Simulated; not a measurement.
**Abstraction of Cl: C4H9Cl + BF2 → C4H9 + BClF2**

Species: C4H9Cl (2-chloro-2-methylpropane) `CC(C)(C)Cl`, singlet; BF2 `F[B]F`, doublet; C4H9 (tert-butyl radical) `C[C](C)C`, doublet; BClF2 `FB(F)Cl`, singlet. A radical takes Cl: the energy is the difference in strength between the C–Cl bond broken and the B–Cl bond made.

Shapes, held fixed at every level: PBE0-D4/def2-TZVP. Programs: an electronic-structure code. The zero-point and thermal change to 298 K, harmonic and unscaled (PBE0-D4/def2-TZVP), is -4.2 kJ/mol.

| level | kind | ΔH(298 K) (kJ/mol) | less CCSD(T)/CBS estimate | core time (sum over the molecules) |
| --- | --- | --- | --- | --- |
| MP2/def2-TZVPP | perturbation theory | -140.1 | +11.2 | – |
| r2SCAN-D4/def2-TZVPP | meta-GGA | -168.1 | -16.8 | 39 s |
| PBE0-D4/def2-TZVPP | global hybrid | -164.3 | -13.0 | 27 s |
| B2PLYP/def2-TZVPP | double hybrid | -164.2 | -12.9 | 47 s |
| CCSD(T)/def2-SVP | coupled cluster or CI | -172.4 | -21.1 | 54 s |
| CCSD/def2-SVP | coupled cluster or CI | -177.5 | -26.2 | – |
| CCSD(T)/CBS estimate | coupled cluster or CI | -151.3 | 0.0 | 13 min |

The highest level, CCSD(T)/CBS estimate, gives ΔH(298 K) = -151.3 kJ/mol; the levels span -177.5 to -140.1. The column of differences is taken from that level and isn't an error. No measured value is set beside it here. Open shells run unrestricted. The CBS estimate extrapolates MP2 from def2-TZVPP and def2-QZVPP and adds CCSD(T) − MP2 in the triple-zeta set, cores frozen. Core time is wall time times threads, on shared x86 and Arm servers, and rough.

Time and hardware: 24 of the runs behind this (inputs of 3 to 14 atoms) took 0.55 s to 11 min of wall time each (median 3.8 s), on 2 to 4 threads of Intel Xeon 6975P-C or Intel Xeon Platinum 8488C (where recorded). For example: PBE0-D4/def2-TZVPP single point (4 runs), 0.85 to 3.6 s each; CCSD(T)/def2-TZVPP single point (4 runs), 5.5 s to 11 min each. This isn't a like-for-like benchmark. Some hosts were shared, so the times are rough. The program was a development build.
